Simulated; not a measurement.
Species: Db. Configuration: [Rn] 5f13 6d4 7s2 (not the ground configuration). Calculated with a radial shooting solver on a logarithmic mesh with Libxc functionals: scalar-relativistic Kohn-Sham, PBE, spin-unpolarised, spherical densities, point nucleus.

Local quantities along the radius. ELF = 1/(1 + alpha^2) is the electron localisation function; alpha = (tau - tau_W)/tau_unif compares the Pauli kinetic energy density with that of the uniform gas. tau is taken from the large components.

```
   r/bohr * ELF (the largest magnitude, 0.999, reaches the edge; | marks zero)
 0.001438 |                                                      *
 0.001688 |                                                      *
 0.001965 |                                                      *
 0.002306 |                                                      *
 0.002706 |                                                      *
 0.003176 |                                                      *
 0.003697 |                                                      *
 0.004339 |                                                     *
 0.005091 |                                                     *
 0.005927 |                                                    *
 0.006956 |                                                 *
 0.008162 |                                             *
 0.009579 |                                     *
  0.01115 |                            *
  0.01309 |                    *
  0.01536 |                 *
  0.01788 |                   *
  0.02098 |                          *
  0.02462 |                                 *
  0.02889 |                                       *
  0.03363 |                                        *
  0.03947 |                                      *
  0.04632 |                              *
  0.05392 |                     *
  0.06328 |                  *
  0.07426 |                        *
  0.08714 |                                 *
   0.1014 |                                     *
    0.119 |                                   *
   0.1397 |                        *
   0.1626 |                 *
   0.1909 |                       *
    0.224 |                                  *
   0.2628 |                                      *
    0.306 |                                  *
   0.3591 |                     *
   0.4214 |               *
   0.4906 |                        *
   0.5757 |                                  *
   0.6756 |                                 *
   0.7928 |                            *
   0.9229 |                        *
    1.083 |                         *
    1.271 |                          *
     1.48 |                         *
    1.736 |                     *
    2.038 |                 *
    2.391 |                *
    2.784 |                   *
    3.267 |                     *
    3.834 |                   *
    4.463 |             *
    5.237 |     *
    6.146 | *
    7.212 *
    8.396 *
    9.853 *
```

On this mesh the ELF has minima near r = 0.015, 0.063, 0.16, 0.42, 2.4 bohr, which separate the shells, and maxima near 0.034 (0.75), 0.10 (0.70), 0.26 (0.71), 0.58 (0.63), 1.3 (0.50), 3.3 (0.40).

The run behind this took 0.29 s on one thread of Arm Neoverse N1. The host was shared with other jobs, which can slow a run.
